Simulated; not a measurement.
Program: an electronic-structure code.

input.yaml

```yaml
crystal:
  periodic: [false, false, false]
  atoms:
    - { symbol: F, position_ang: [0.564548, -0.551088, 1.854059] }
    - { symbol: C, position_ang: [0.760089, -0.151857, 0.596286] }
    - { symbol: F, position_ang: [0.066161, -1.265327, -0.332167] }
    - { symbol: Al, position_ang: [-0.707839, 0.519324, -0.572136] }
    - { symbol: H, position_ang: [1.829493, -0.297497, 0.327535] }
    - { symbol: H, position_ang: [-2.162626, 0.570535, 0.073835] }
    - { symbol: H, position_ang: [-0.288626, 1.10781, -1.993111] }
basis:
  gaussian: { orbitals: def2-SVP }
hamiltonian:
  xc: pbe
md:
  timestep: -0.5
  n_steps: 25
  ensemble: nvt_langevin
  temperature: 1000.0
  initial_velocities: maxwell_boltzmann
  seed: 814500
  friction: 0.01
  masses: [{ species: H, mass: 2.014 }]
scf:
  lower_state_search: "off"
```

Launched with:

```bash
$ dft run input.yaml --threads 1 --pin off --max-ram 2048MiB --backend cpu --events-out ev --progress --plain --runs-dir out
```

What happens when this is run?

The program refused the input.

```
Error: invalid value for `md.timestep`: must be finite and > 0; got -0.5 fs
```

Run time: the PBE/def2-SVP dynamics run behind this (7 atoms in its input) lasted 0.03 s of wall time on one thread of Arm Neoverse N1. The host was shared, and the program was a development build.
